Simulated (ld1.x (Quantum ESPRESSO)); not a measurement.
## Scattering properties, PAW potential for technetium

```
Element                 : Tc (Z = 43)
Generator               : ld1.x (Quantum ESPRESSO) 7.5
Type                    : PAW
Functional              : PBE
Relativity              : fully relativistic
Frozen core             : [Kr]
Valence charge          : 7
Reference configuration : 4d4 5s0 5p0 (charge +3)
Partial waves           : 5s (bound, empty): rcut 2.30, rcutus 2.75 bohr; 5s channel at -1.7 Ry: rcut 2.30, rcutus 2.75 bohr; 5p (bound, empty): rcut 2.25, rcutus 3.05 bohr; 5p channel at 0.2 Ry: rcut 2.25, rcutus 3.05 bohr; 4d (bound): rcut 1.70, rcutus 2.20 bohr; 4d channel at 0.35 Ry: rcut 1.70, rcutus 2.20 bohr
Local potential         : all-electron potential smoothed inside 2.45 bohr (lloc = -1)
Core correction         : a·sin(br)/r model core, default radius (core density twice the valence density)
Augmentation charge     : BG, radius 1.60 bohr
```

Open shells are filled in proportion to 2j + 1 (rel_dist='average').

The phase is arctan(r·u′/u) with u = r·R(r), unwrapped; energies in Ry, scanned from -5 to 5 Ry. A pole is an energy at which the radial function vanishes at the test radius. The pseudo phase is shifted by a multiple of π to meet the all-electron one at the reference energy, and phase errors are pseudo minus all-electron; the curves can meet again beyond the range given. Levels narrower than the energy grid can be missing from the lists of poles.

For each channel, where are the poles, and over which energies does the pseudopotential scatter like the atom?

```json
{"channel": "s", "radius (bohr)": "3.30", "reference energy (Ry)": "-2.04", "poles, all-electron": "-1.33, 4.03", "poles, pseudo": "-1.33, 3.97", "unbroken range about the reference energy with phases within 0.05 rad": "below -0.4", "phase error 1 Ry above the reference energy (rad)": "-0.000"}
{"channel": "p1/2", "radius (bohr)": "3.30", "reference energy (Ry)": "-1.59", "poles, all-electron": "-0.53, 4.94", "poles, pseudo": "-0.53, 2.77", "unbroken range about the reference energy with phases within 0.05 rad": "below 1.4", "phase error 1 Ry above the reference energy (rad)": "-0.000"}
{"channel": "p3/2", "radius (bohr)": "3.30", "reference energy (Ry)": "-1.56", "poles, all-electron": "-0.43", "poles, pseudo": "-0.43, 2.69", "unbroken range about the reference energy with phases within 0.05 rad": "below 1.5", "phase error 1 Ry above the reference energy (rad)": "-0.000"}
{"channel": "d3/2", "radius (bohr)": "3.30", "reference energy (Ry)": "-2.60", "poles, all-electron": "-2.53, 1.16", "poles, pseudo": "-2.53, 1.16", "unbroken range about the reference energy with phases within 0.05 rad": "below 3.1", "phase error 1 Ry above the reference energy (rad)": "+0.001"}
{"channel": "d5/2", "radius (bohr)": "3.30", "reference energy (Ry)": "-2.57", "poles, all-electron": "-2.50, 1.19", "poles, pseudo": "-2.50, 1.19", "unbroken range about the reference energy with phases within 0.05 rad": "below 3.1", "phase error 1 Ry above the reference energy (rad)": "+0.001"}
```

The ghost test of this file was not conclusive.

Phases in the d3/2 channel:

| E (Ry) | all-electron | pseudo |
| --- | --- | --- |
| -5.00 | 1.406 | 1.406 |
| -4.48 | 1.391 | 1.391 |
| -3.96 | 1.369 | 1.369 |
| -3.44 | 1.334 | 1.334 |
| -2.92 | 1.229 | 1.230 |
| -2.40 | -1.711 | -1.711 |
| -1.88 | -1.863 | -1.863 |
| -1.36 | -2.035 | -2.034 |
| -0.84 | -2.620 | -2.615 |
| -0.32 | -4.087 | -4.085 |
| 0.20 | -4.509 | -4.509 |
| 0.72 | -4.646 | -4.646 |
| 1.24 | -4.723 | -4.722 |
| 1.76 | -4.783 | -4.781 |
| 2.28 | -4.850 | -4.844 |
| 2.80 | -4.957 | -4.936 |
| 3.32 | -5.253 | -5.144 |
| 3.84 | -6.755 | -6.086 |
| 4.36 | -7.523 | -7.352 |
| 4.88 | -7.688 | -7.617 |

Time and hardware: the run behind this took 2.5 s of wall time on one thread (processor not recorded).
